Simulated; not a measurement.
```yaml
crystal:
  periodic: [false, false, false]
  atoms:
    - {symbol: Zn, position_ang: [0.215598, 0.745446, -0.201085]}
    - {symbol: Cl, position_ang: [0.846875, -0.198263, 1.770213]}
    - {symbol: Cl, position_ang: [-1.062474, -0.547183, -1.569137]}
basis:
  gaussian: {orbitals: def2-mTZVP}
hamiltonian: {xc: {name: HF}}
correlation: {active_space: {window: {electrons: 2, orbitals: 1}}}
scf: {lower_state_search: off}
output: {forces: true}
```

```sh
$ dft run in.yaml --threads 4 --pin off --events-out ev --progress --plain --max-ram 3916MiB
```

It prints (some lines left out):

```
Functional definition: HF
733 factors; integrals over basis functions are off by at most 5.0e-4 eV
mean field evaluation 1: about -73384.8129 eV, gradient 2.1e1 eV
mean field evaluation 2: about -73384.9794 eV, gradient 2.2e1 eV
mean field evaluation 4: about -73386.4907 eV, gradient 4.2e0 eV
mean field evaluation 8: about -73386.5249 eV, gradient 1.4e-1 eV
mean field -73386.52498648 eV, -2696.9050500797 hartree, gradient 9.0e-6 eV, S^2 0.000000; 0 other end points of the search recorded, 0 dependent functions left out
reference -73386.52498648 eV, -2696.9050500797 hartree; 32, 32 occupied and 45, 45 virtual orbitals, 733 factors
state -73386.52498648 eV, -2696.9050500797 hartree
Total energy: -73386.52498648 eV, -2696.9050500797 hartree
Atom 0 at     0.215598     0.745446    -0.201085 Å, force    -0.686802    -2.372905     0.639119 eV/Å
Atom 1 at     0.846875    -0.198263     1.770213 Å, force    -0.051322     1.114022    -1.009665 eV/Å
Atom 2 at    -1.062474    -0.547183    -1.569137 Å, force     0.738124     1.258883     0.370546 eV/Å
Dipole moment:     0.339306     1.173046    -0.316355 e Å
Checks for a lower state left out: stability, starts, cluster_reference, orbital_swaps, neighbouring_geometries, increment
```

Hardware: 4 threads of Arm Neoverse V1 on a shared host. Wall time 0.5 s.
